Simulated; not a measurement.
Calculated with an electronic-structure code (gas phase, PBE0-D4/def2-TZVP geometries, no zero-point term in ΔE). CCSD(T)/CBS is the MP2 limit (def2-TZVPP, def2-QZVPP) plus CCSD(T) − MP2 in def2-TZVPP, frozen cores. DFT in def2-TZVPP. For Se outer-core shells are correlated without core-valence functions, which leaves a few kJ/mol of doubt a bond. Scalar relativity is left out up to krypton. Each species was taken in one conformer, which may not be the lowest.

Reaction (redistribution): `C[SiH2]B(C)C` + `FC(F)(F)[SeH]` → `CB(C)[SiH2]F` + `CC(F)(F)[SeH]`

```csv
level,ΔE (kJ/mol)
r2SCAN-D4,-142.4
PBE,-135.5
MP2/def2-TZVPP,-157.6
CCSD/def2-TZVPP,-152.8
CCSD(T)/def2-TZVPP,-150.4
MP2/def2-QZVPP,-162.3
SCS-MP2/def2-QZVPP,-163.7
HF/CBS(def2),-160.2
```

What does CCSD(T)/CBS give? (Best estimate.)

The calculation gave: -157.5 kJ/mol. The listed levels differ from it by 15.1, 22.0, -0.1, 4.7, 7.1, -4.8, -6.2, -2.7 kJ/mol.

Largest T1 diagnostic among the species: 0.011.

From PBE to PBE0 (25 % exact exchange), in def2-TZVPP and without D4, ΔE moves by −3.5 kJ/mol.

CCSD(T)/CBS has its own doubt, a few kJ/mol and more with outer-core shells, so smaller differences from it don't rank the levels.

Wall times of runs on species here (6 to 16 atoms): PBE0-D4/def2-TZVPP single point (4 runs), 2 to 6.5 s each; CCSD(T)/def2-TZVPP single point (4 runs), 71 s to 16 min each. They ran on 4 threads of various Arm Neoverse and Intel Xeon processors. The hosts were shared, and the program was a development build.
